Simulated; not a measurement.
Ionisation ladder of plutonium, from Pu to Pu10+. Each ion is in the ground configuration listed by NIST, and IE = E(next ion) - E(this ion). Method: scalar-relativistic Kohn-Sham, r2SCAN, spin-unpolarised, spherical densities, finite nucleus; meta-GGA in the generalised Kohn-Sham scheme; Fermi nuclear charge, rms radius 5.8948 fm; computed with a radial shooting solver on a logarithmic mesh with Libxc functionals.

species,configuration,E (hartree),"IE, Delta-SCF (eV)",-e(HOMO) (eV),HOMO,<r> HOMO (bohr),"IE, NIST (eV)",kind,error (eV)
Pu,[Rn] 5f6 7s2,-29552.6127,6.286,1.814,5f,1.43,6.026,exp.,+0.260
Pu+,[Rn] 5f6 7s1,-29552.3817,11.210,7.917,5f,1.41,11.5,semi-emp.,-0.290
Pu2+,[Rn] 5f6,-29551.9697,21.286,14.832,5f,1.38,21.1,semi-emp.,+0.186
Pu3+,[Rn] 5f5,-29551.1875,35.272,27.969,5f,1.29,35.0,semi-emp.,+0.272
Pu4+,[Rn] 5f4,-29549.8913,50.686,42.718,5f,1.22,49,theory,+1.686
Pu5+,[Rn] 5f3,-29548.0286,82.113,58.753,5f,1.17,80,theory,+2.113
Pu6+,[Hg] 5f3 6p5,-29545.0110,95.620,73.422,5f,1.15,95,theory,+0.620
Pu7+,[Hg] 5f3 6p4,-29541.4970,109.43,88.607,5f,1.13,109,theory,+0.4
Pu8+,[Hg] 5f3 6p3,-29537.4753,123.51,104.27,5f,1.11,124,theory,-0.5
Pu9+,[Hg] 5f3 6p2,-29532.9365,130.18,120.39,5f,1.09,139,theory,-8.8
Pu10+,[Hg] 5f2 6p2,-29528.1525,150.25,140.06,5f,1.06,159,theory,-8.7

Reference values: NIST Atomic Spectra Database (exp. = measured, semi-emp. = semi-empirical, theory = theoretical value adopted there). The ionisation energy per charge of the ion left behind rises most, in proportion, at Pu5+ ([Rn] 5f3), from 10.137 to 13.686 eV. Against the entries that are not theoretical the mean signed error is +0.9 % and the largest +4.3 %. Spin polarisation and multiplet splitting are left out, so open shells lie too high by an amount that depends on their filling. Spin-orbit splitting is averaged out at the scalar-relativistic level.

Beside tabulated values, note that spin-unpolarised runs miss the spin-polarisation part of the exchange energy of open shells, and scalar-relativistic runs lack spin-orbit coupling.

Cost: 12 timed runs behind this took 0.2 to 8.5 s of wall time each (median 0.3 s), on one thread (processor not recorded).
